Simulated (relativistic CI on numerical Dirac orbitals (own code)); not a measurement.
**What each ingredient does to the levels of Rn29+**

Base calculation: Dirac-Coulomb-Breit CI, separate exchange-only KLI orbitals for each configuration, model QED (radiative potential, 1s self-energy scaled to tabulated hydrogen-like ionisation energies), unscaled Slater integrals.

Configuration list (outside the closed core [Ar] 3d10): 4s2 4p6 4d10 4f11, 4s2 4p6 4d10 4f10 5s, 4s2 4p6 4d9 4f12, 4s2 4p6 4d10 4f9 5s2, 4s2 4p6 4d10 4f10 5p, 4s2 4p6 4d8 4f13, 4s2 4p6 4d10 4f10 5d, 4s2 4p5 4d10 4f12, 4s2 4p6 4d10 4f10 6s, 4s2 4p4 4d10 4f13, 4p6 4d10 4f13, 4s 4p6 4d9 4f13, 4s 4p6 4d10 4f11 5s, 4s 4p6 4d10 4f11 6s. Levels of other configurations are missing.

The lowest level and the first level of each name with at least 55 % of one term (blank where a level has no safe partner in the second run):

| Level | Base (cm⁻¹) | Shift (cm⁻¹) |
| --- | --- | --- |
| 4s2 4p6 4d10 4f11 4I°_15/2 | 0 | 0 |
| 4s2 4p6 4d10 4f11 2H°_11/2 | 39433 | +86 |
| 4s2 4p6 4d10 4f11 4I°_13/2 | 53345 | -223 |
| 4s2 4p6 4d10 4f11 4F°_7/2 | 89758 | -51 |
| 4s2 4p6 4d10 4f11 2K°_15/2 | 102567 | -61 |
| 4s2 4p6 4d10 4f11 4G°_9/2 | 108440 | -87 |
| 4s2 4p6 4d10 4f11 2P°_1/2 | 122058 | -24 |
| 4s2 4p6 4d10 4f11 4D°_7/2 | 139607 | +9 |
| 4s2 4p6 4d10 4f11 2L°_17/2 | 144530 | +24 |
| 4s2 4p6 4d10 4f11 2L°_15/2 | 196921 | -202 |
| 4s2 4p6 4d10 4f11 4D°_1/2 | 201543 | -195 |
| 4s2 4p6 4d10 4f11 2F°_5/2 | 252021 | +35 |
| 4s2 4p6 4d10 4f10 5s 6I_17/2 | 1033125 | +3107 |
| 4s2 4p6 4d10 4f10 5s 6I_15/2 | 1090515 | +3696 |

At this charge energies of transitions that change n are usually good to better than 1 %, and those within a shell (Δn = 0) to a few per cent. Terms inside the open d or f shell come out 10 to 20 % too wide with unscaled integrals.

(1) One thing was changed in a second run, which moved the levels as shown. Which?
A. one mean potential for all configurations
B. Breit term removed
C. QED terms removed
D. configuration mixing switched off
E. only the first 3 configurations

Results:

(1) A. One mean potential for all configurations. One potential for all configurations removes the relaxation of the orbitals, which moves whole configurations and changes the integrals a little.

LS names give the leading component of a level, which can be under half, so a name can repeat, a term be missing and a line seem to break the LS rules.

Timing: of two timed runs behind this, the shorter needed 2 s of wall time and the longer 2.3 s, on one thread (processor not recorded).
